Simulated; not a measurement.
Start from `C[C](=S)[ZnH]` and change one atom or group to get `CNC(C)=S`.

PBE0-D4/def2-TZVP geometries, multiplicity 1.

Scalar relativity is left out up to krypton.

| property | `C[C](=S)[ZnH]` |
| --- | --- |
| HOMO energy (ωB97M-V/def2-TZVPP) / eV | -8.22 |
| HOMO energy (PBE/def2-TZVPP) / eV | -5.05 |
| LUMO energy (B3LYP/def2-TZVPP) / eV | -2.50 |
| HOMO–LUMO gap (ωB97M-V/def2-TZVPP) / eV | 8.04 |
| size of the dipole moment (PBE/def2-TZVPP) / D | 2.16 |
| LUMO energy (PBE/def2-TZVPP) / eV | -3.26 |

Problem. Give the same properties after the change, and the shifts. (Estimate.)

Solution. Computed: 
```tsv
property	`CNC(C)=S`	shift
HOMO energy (ωB97M-V/def2-TZVPP) / eV	-8.10	0.12
HOMO energy (PBE/def2-TZVPP) / eV	-4.71	0.34
LUMO energy (B3LYP/def2-TZVPP) / eV	-0.88	1.62
HOMO–LUMO gap (ωB97M-V/def2-TZVPP) / eV	9.54	1.50
size of the dipole moment (PBE/def2-TZVPP) / D	4.86	2.70
LUMO energy (PBE/def2-TZVPP) / eV	-1.57	1.69
```

With PBE0 the HOMO rises by 0.21 eV and the LUMO rises by 1.63 eV, so the gap widens by about 1.42 eV. PBE moves the HOMO by 0.34 eV and ωB97M-V by 0.12 eV. Dipoles are sizes alone; their direction can turn.

Positive LUMOs are unbound, so they and the gaps depend on the basis.

B3LYP here is the variant with VWN-RPA as its local correlation; programs differ in this.

Wall-clock times of runs on species here (8 to 12 atoms): PBE0-D4/def2-TZVPP single point (2 runs), 3.1 to 3.3 s each; B97M-V/def2-TZVPP single point, 9 s; wB97M-V/def2-TZVPP single point (2 runs), 12 s each; PBE0-D4/def2-TZVP relaxation (2 runs), 23 to 31 s each; PBE0-D4/def2-TZVP vibrational analysis, 1.7 min. They ran on 4 threads of Arm Neoverse V1. The hosts were shared, and the program was a development build.
